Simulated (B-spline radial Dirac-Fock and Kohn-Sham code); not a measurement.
**The free astatine atom: differential elastic cross section for electrons at 3 keV**

Model: relativistic (Dirac) partial waves in the static field of the Dirac-Fock atom with Furness-McCarthy exchange, without polarisation or absorption potentials. Program: a radial B-spline solver.

Input of the calculation (task.json; shells as n, l, electrons):

```json
{"items": [{
  "Z": 85,
  "q": 0,
  "cfg": [[1, 0, 2], [2, 0, 2], [2, 1, 6], [3, 0, 2], [3, 1, 6], [3, 2, 10], [4, 0, 2], [4, 1, 6], [4, 2, 10], [4, 3, 14], [5, 0, 2], [5, 1, 6], [5, 2, 10], [6, 0, 2], [6, 1, 5]],
  "A": 210,
  "rrms": 5.5391,
  "do": "elastic",
  "energies": [[3000, 0]],
  "theta": [0, 1, 2, 3, 5, 7, 10, 15, 20, 25, 30, 40, 50, 60, 70, 80, 90, 100, 110, 120, 130, 140, 150, 160, 170, 180]
}]}
```

Run with: `python xray2_run.py task.json out`

```csv
θ (°),dσ/dΩ (a₀²/sr),Sherman function
0,265,0.000
1,245,0.000
2,196,0.000
3,140,0.000
5,60.8,0.000
7,26.3,0.001
10,9.49,0.001
15,2.84,-0.001
20,1.28,-0.008
25,0.704,-0.015
30,0.426,-0.014
40,0.201,0.028
50,0.114,0.075
60,0.0675,0.033
70,0.0453,-0.117
80,0.0405,-0.182
90,0.0448,-0.067
100,0.0460,0.086
110,0.0351,0.233
120,0.0164,0.395
130,0.00890,-0.062
140,0.0356,-0.262
150,0.105,-0.146
160,0.200,-0.078
170,0.284,-0.034
180,0.317,0.000
```

Q: What integrated cross sections go with this distribution?

A: The total elastic cross section is 6.88 a₀², the first transport cross section 0.864 a₀² and the second, weighted with (3/2) sin²θ, 0.905 a₀². The mean deflection is ⟨1 − cos θ⟩ = 0.126, and 5.1 % of the collisions scatter beyond 90°.

On this grid of angles the cross section has minima near 80°, 130°.

Phase shifts modulo π (rad) for κ = −1 to −5: -0.167, 0.976, -0.740, 0.913, -0.216.
